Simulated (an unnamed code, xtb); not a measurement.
## Ligand exchange: BrF + C3H6 → CH3F + C2H3Br

Species: BrF (bromine fluoride), singlet; C3H6 (propene) `C=CC`, singlet; CH3F (fluoromethane) `CF`, singlet; C2H3Br (vinyl bromide) `C=CBr`, singlet. The partners trade Br for CH3: F–Br and C–CH3 bonds give way to F–CH3 and C–Br.

Shapes, held fixed at every level: PBE0-D4/def2-TZVP. Programs: unnamed code, xtb 6.7.1. The zero-point and thermal change to 298 K, harmonic and unscaled (PBE0-D4/def2-TZVP), is +0.6 kJ/mol.

(1) Estimate ΔH(298 K) of this reaction.

Answers

(1) The highest level, CCSD(T)/def2-TZVPP, gives ΔH(298 K) = -131.9 kJ/mol; the levels span -154.0 to -96.3. The column of differences is taken from that level and isn't an error. No measured value is set beside it here. Relativity is left out for Br. Outer-core shells of Br are correlated, in sets that cover them unevenly. Core time is wall time times threads, on shared x86 and Arm servers, and rough.

```tsv
level	kind	ΔH(298 K) (kJ/mol)	less CCSD(T)/def2-TZVPP	core time (sum over the molecules)
GFN2-xTB	semi-empirical	-96.3	+35.6	–
HF/def2-SVP	Hartree–Fock	-154.0	-22.1	–
SPW92/def2-TZVPP	LDA	-122.5	+9.4	4.5 s
PBE-D4/def2-TZVPP	GGA	-116.8	+15.1	8.1 s
BHLYP-D4/def2-TZVPP	global hybrid	-132.6	-0.7	8.9 s
r2SCAN0-D4/def2-TZVPP	global hybrid	-135.6	-3.7	16 s
CCSD(T)/def2-SVP	coupled cluster or CI	-131.5	+0.4	7.4 s
CCSD/def2-SVP	coupled cluster or CI	-133.8	-1.9	–
CCSD(T)/def2-TZVPP	coupled cluster or CI	-131.9	0.0	88 s
```

Time and hardware: 44 timed runs behind this, on 1 to 4 threads of various AMD EPYC, Arm Neoverse and Intel Xeon processors (where recorded). Of these: PBE0-D4/def2-TZVP vibrational analysis in the unnamed code (4 runs, 2 to 9 atoms), 7 to 38 s each on 2 to 4 threads. Each time covers all that its run computed. Some hosts were shared, and the unnamed code was a development build.
